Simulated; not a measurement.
Reactions of AlBH5N, SMILES `B[NH][AlH2]`.

Program: an electronic-structure code. Geometries: PBE0-D4/def2-TZVP. ΔE: electronic, gas phase. CCSD(T)/CBS is the MP2 limit (def2-TZVPP, def2-QZVPP) plus CCSD(T) − MP2 in def2-TZVPP, frozen cores. This one scheme is used for every species. Double bonds are as drawn, so ΔE can hold a change between cis and trans. Functionals use def2-TZVPP. B3LYP here is the variant with VWN-RPA as its local correlation; programs differ in this. For Se outer-core shells are correlated without core-valence functions, which leaves a few kJ/mol of doubt a bond. Scalar relativity is left out up to krypton. One conformer a species, not always the lowest.

```csv
reaction,HF/CBS(def2) (kJ/mol),ωB97M-V (kJ/mol),B3LYP-D4 (kJ/mol),ωB97X-V (kJ/mol),CCSD(T)/CBS(def2) (kJ/mol)
`B[NH][AlH2]` + `CCN` → `CC[NH][AlH2]` + `BN`,-11,-19,-23,-19,-18
`B[NH][AlH2]` + `N=CCF` → `BC(=N)CF` + `[NH2][AlH2]`,137,138,136,135,135
`B[NH][AlH2]` + `N=C(O)[SiH3]` → `B/N=C(/O)[SiH3]` + `[NH2][AlH2]`,29,18,8,19,20
`B[NH][AlH2]` + `C1N[SiH2]1` → `[AlH2][N]1C[SiH2]1` + `BN`,-35,-35,-39,-35,-35
`B[NH][AlH2]` + `C=C[SiH2]S` → `C=C[SiH2][S][AlH2]` + `BN`,-32,-46,-45,-45,-46
`B[NH][AlH2]` + `N=C[SeH]` → `[AlH2]/[N]=C\[SeH]` + `BN`,-13,-17,-27,-16,-16
`B[NH][AlH2]` + `C[SiH2][SiH2][SiH2]F` → `C[SiH2]B[NH][AlH2]` + `F[SiH2][SiH3]`,39,39,40,40,40
`B[NH][AlH2]` + `OBS` → `BB(O)S` + `[NH2][AlH2]`,159,157,153,152,153
`B[NH][AlH2]` + `C=CCN` → `BNCC=C` + `[NH2][AlH2]`,-28,-36,-39,-36,-36
`B[NH][AlH2]` + H₂O → `BO` + `[NH2][AlH2]`,-22,-17,-18,-18,-13
```

Largest T1 diagnostic: 0.015, for `B/N=C(/O)[SiH3]`.

Wall times of runs on species here (3 to 14 atoms): PBE0-D4/def2-TZVPP single point (24 runs), 0.2 to 4.7 s each on 2 to 4 threads, plus one NVIDIA H100 GPU for one of the runs; PBE0-D4/def2-TZVP vibrational analysis (21 runs), 0.8 s to 3.7 min each on 2 to 4 threads. They ran on various AMD EPYC, Arm Neoverse and Intel Xeon processors (where recorded). Some hosts and some GPUs were shared, so the times are rough. The program was a development build.
